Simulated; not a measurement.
Results at the PBE0-D4/def2-TZVP geometry: HOMO energy (ωB97M-V/def2-TZVPP) -9.35 eV; HOMO–LUMO gap (PBE/def2-TZVPP) 2.69 eV; HOMO–LUMO gap (ωB97M-V/def2-TZVPP) 9.82 eV.

Each molecule was computed in one conformer, which needn't be the lowest.

Which molecule gave them?
A. `BC1BNC1`
B. `N=C1OC[Se]1`
C. `[CH3][Sb]([CH3])[OH]`
D. `N[Si](S)(Cl)C=O`

D. The others give `BC1BNC1`: -10.40, 4.83, 11.24; `[CH3][Sb]([CH3])[OH]`: -8.80, 4.34, 9.91; `N=C1OC[Se]1`: -9.24, 3.56, 9.76.

Wall time of a run on species here: PBE0-D4/def2-TZVP vibrational analysis, 2.2 min. It ran on 4 threads of Arm Neoverse V1. Shared host; development build.
